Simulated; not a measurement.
The numbers below are computed, except where a source is named.
Orbital eigenvalues (eV) of neutral berkelium, [Rn] 5f9 7s2, at several levels of relativity; Dirac values are averaged over j with weights 2j + 1. Spin-unpolarised spherical Kohn-Sham, PBEsol, point nucleus unless stated (finite: rms radius 5.8153 fm), a radial shooting solver on a logarithmic mesh with Libxc functionals. A level marked "c x" has the speed of light scaled by that factor and shares open shells by 2j + 1; other Dirac levels either fill j = l - 1/2 first or share by 2j + 1.

| shell | non-rel. | scalar-rel., finite nucleus | Dirac, low j first | Dirac, c x 100 | change of magnitude, last against first (%) |
|---|---|---|---|---|---|
| 3d | -4178.3 | -4167.8 | -4150.2 | -4178.3 | 0.00 |
| 4s | -1301.1 | -1697.4 | -1692.6 | -1301.2 | 0.00 |
| 4p | -1160.7 | -1280.6 | -1304.9 | -1160.7 | 0.00 |
| 4d | -898.05 | -891.35 | -886.91 | -898.05 | 0.00 |
| 4f | -531.82 | -490.16 | -486.77 | -531.82 | 0.00 |
| 5s | -281.42 | -384.73 | -383.24 | -281.43 | 0.00 |
| 5p | -225.18 | -252.32 | -258.45 | -225.18 | 0.00 |
| 5d | -125.86 | -121.38 | -120.35 | -125.86 | 0.00 |
| 6s | -37.309 | -54.352 | -54.057 | -37.310 | 0.00 |
| 6p | -22.159 | -23.805 | -24.950 | -22.159 | 0.00 |
| 5f | -11.253 | -3.6280 | -3.2477 | -11.252 | -0.01 |
| 7s | -3.2935 | -3.9608 | -3.9760 | -3.2935 | 0.00 |

Timing: 4 timed runs behind this took 0.13 to 0.23 s of wall time each, on one thread of Arm Neoverse V2. The hosts were shared, so the times are rough.
